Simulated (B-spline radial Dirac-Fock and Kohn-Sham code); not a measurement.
## Binding energies of Lr⁵⁶⁺

System: the Lr⁵⁶⁺ ion, configuration [Kr] 4d10 4f1; nuclear rms radius 5.9465 fm (A = 266).

Input of the calculation (task.json; shells as n, l, electrons):

```json
{"items": [{
  "Z": 103,
  "q": 56,
  "cfg": [[1, 0, 2], [2, 0, 2], [2, 1, 6], [3, 0, 2], [3, 1, 6], [3, 2, 10], [4, 0, 2], [4, 1, 6], [4, 2, 10], [4, 3, 1]],
  "A": 266,
  "rrms": 5.9465,
  "do": ["binding"]
}]}
```

Launch: `python xray_run.py task.json out`

Calculated with an atomic code on a B-spline grid, using Dirac-Fock ΔSCF + Breit + QED. The model has no electron correlation. Energies are counted from the vacuum level.

All terms are in eV, carry their sign (relaxation lowers the binding energy) and add up to the binding energy; ⟨r⟩ is the mean radius of the orbital in the initial state.

```tsv
subshell	−ε (Koopmans)	relaxation	Breit	QED	binding energy	⟨r⟩ (bohr)
1s	157113.9	-82.52	-719.87	-385.88	155925.6	0.011
2s	33255.8	-36.12	-97.22	-69.10	33053.4	0.047
2p1/2	32277.8	-42.83	-160.33	-9.90	32064.8	0.037
2p3/2	25441.1	-34.18	-77.90	-9.98	25319.0	0.049
3s	10888.2	-11.49	-21.58	-16.37	10838.8	0.122
3p1/2	10443.7	-12.96	-35.01	-2.89	10392.9	0.114
3p3/2	8780.6	-9.96	-16.53	-2.95	8751.2	0.134
3d3/2	8109.3	-12.74	-15.03	0.94	8082.5	0.115
3d5/2	7798.9	-11.72	-10.31	0.22	7777.1	0.121
4s	4815.1	-2.12	-6.80	-5.15	4801.1	0.252
4p1/2	4607.8	-2.33	-10.75	-0.87	4593.9	0.248
4p3/2	4077.3	-1.72	-4.89	-0.96	4069.7	0.278
4d3/2	3758.7	-2.01	-4.33	0.26	?	0.267
4d5/2	3659.8	-1.78	-2.88	0.04	3655.2	0.275
4f	3293.3	-2.24	-0.92	0.24	3290.4	0.251
```

Q: Which binding energy belongs in the row of 4d3/2?

A: 3752.6 eV, the sum of the terms in that row (to rounding).

For the deepest level, K (1s), the Breit terms make up -0.462 % of the binding energy, QED -0.247 % and orbital relaxation -0.053 %.

Spin-orbit splittings: 2p 6745.8 eV, 3p 1641.7 eV, 3d 305.4 eV, 4p 524.1 eV, 4d 97.38 eV.

Going to the tabulated ground configuration of the next ion removes an electron from N6,7 (4f), computed at 3290.4 eV. NIST lists 3250 ± 160 eV as the ionisation energy of this species (theoretical), -40.41 eV from the computed value, within the stated uncertainty.
